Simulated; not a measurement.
Cm+, configuration [Rn] 5f7 7s2.

All-electron calculation, scalar-relativistic Kohn-Sham, PBE, spin-polarised, spherical densities, point nucleus; open shells are filled with parallel spins first (spin-orbit coupling, left out, can overturn this in heavy ions). Program: a radial shooting solver on a logarithmic mesh with Libxc functionals.

Energy parts (eV):
total: -849695.35
kinetic: 1020864.24
electron-nucleus: -2169797.23
Hartree: 313117.53
exchange-correlation: -13879.89

Orbitals (lengths in bohr, moments of r in powers of bohr; r(max) is where P^2 peaks):
| orbital | occ. | eigenvalue (eV) | <r^4> | <r^2> | <1/r> | r(max) |
|---|---|---|---|---|---|---|
| 1s up | 1 | -128993.0 | 1.547e-07 | 0.0002308 | 133.4 | 0.007486 |
| 1s down | 1 | -128993.1 | 1.547e-07 | 0.0002308 | 133.4 | 0.007486 |
| 2s up | 1 | -24527.22 | 0.00002075 | 0.003430 | 31.43 | 0.04511 |
| 2s down | 1 | -24527.20 | 0.00002075 | 0.003430 | 31.43 | 0.04511 |
| 2p up | 3 | -20031.64 | 0.00001985 | 0.003149 | 25.51 | 0.03909 |
| 2p down | 3 | -20031.61 | 0.00001985 | 0.003149 | 25.51 | 0.03909 |
| 3s up | 1 | -6285.672 | 0.0007306 | 0.02200 | 11.53 | 0.1281 |
| 3s down | 1 | -6284.846 | 0.0007305 | 0.02199 | 11.53 | 0.1281 |
| 3p up | 3 | -5051.611 | 0.0009046 | 0.02405 | 9.879 | 0.1321 |
| 3p down | 3 | -5050.739 | 0.0009044 | 0.02404 | 9.880 | 0.1321 |
| 3d up | 5 | -4057.361 | 0.0007026 | 0.02010 | 9.117 | 0.1082 |
| 3d down | 5 | -4056.678 | 0.0007024 | 0.02010 | 9.118 | 0.1082 |
| 4s up | 1 | -1649.708 | 0.01444 | 0.1006 | 5.041 | 0.2846 |
| 4s down | 1 | -1649.178 | 0.01444 | 0.1006 | 5.040 | 0.2846 |
| 4p up | 3 | -1247.664 | 0.02056 | 0.1190 | 4.376 | 0.3065 |
| 4p down | 3 | -1247.229 | 0.02055 | 0.1189 | 4.376 | 0.3066 |
| 4d up | 5 | -869.5787 | 0.02551 | 0.1291 | 3.952 | 0.3092 |
| 4d down | 5 | -869.0945 | 0.02547 | 0.1290 | 3.952 | 0.3092 |
| 4f up | 7 | -477.8006 | 0.02744 | 0.1250 | 3.613 | 0.2663 |
| 4f down | 7 | -477.0140 | 0.02733 | 0.1249 | 3.613 | 0.2664 |
| 5s up | 1 | -382.7330 | 0.2473 | 0.4207 | 2.302 | 0.5852 |
| 5s down | 1 | -380.1251 | 0.2445 | 0.4184 | 2.310 | 0.5843 |
| 5p up | 3 | -256.3032 | 0.4141 | 0.5396 | 1.969 | 0.6531 |
| 5p down | 3 | -252.8852 | 0.4089 | 0.5360 | 1.978 | 0.6515 |
| 5d up | 5 | -130.2279 | 0.8161 | 0.7371 | 1.647 | 0.7326 |
| 5d down | 5 | -126.1012 | 0.8097 | 0.7328 | 1.655 | 0.7298 |
| 5f up | 7 | -16.0838 | 6.518 | 1.761 | 1.103 | 0.9187 |
| 5f down | 0 | -12.0089 | 8.993 | 1.960 | 1.076 | 0.9171 |
| 6s up | 1 | -65.3710 | 5.691 | 1.995 | 0.9911 | 1.229 |
| 6s down | 1 | -61.4531 | 6.013 | 2.043 | 0.9779 | 1.235 |
| 6p up | 3 | -34.7551 | 14.24 | 3.088 | 0.7808 | 1.475 |
| 6p down | 3 | -31.9222 | 15.87 | 3.240 | 0.7602 | 1.493 |
| 7s up | 1 | -10.7208 | 257.0 | 13.20 | 0.3646 | 3.037 |
| 7s down | 1 | -10.2162 | 289.6 | 14.01 | 0.3529 | 3.131 |

The highest occupied level is 7s down at -10.216 eV. The configuration is held as typed, so some empty levels lie below it. For comparison, the ionisation energy in NIST's Atomic Spectra Database is 12.4 eV (semi-empirical). In exact Kohn-Sham theory the highest level is minus the ionisation energy, but local and semilocal functionals leave it too shallow, through self-interaction and a potential that decays too fast; potentials with the right tail come closer. Summed over all electrons, <r^2> = 78.35 bohr^2, which gives a Langevin (diamagnetic) susceptibility term of -62.1 x 10^-6 cm^3/mol. The density falls to 0.001 e/bohr^3 at r = 4.81 bohr. Spin moment in Bohr magnetons: 7.

Run time: the calculation behind this took 0.39 s of wall time on one thread (processor not recorded).
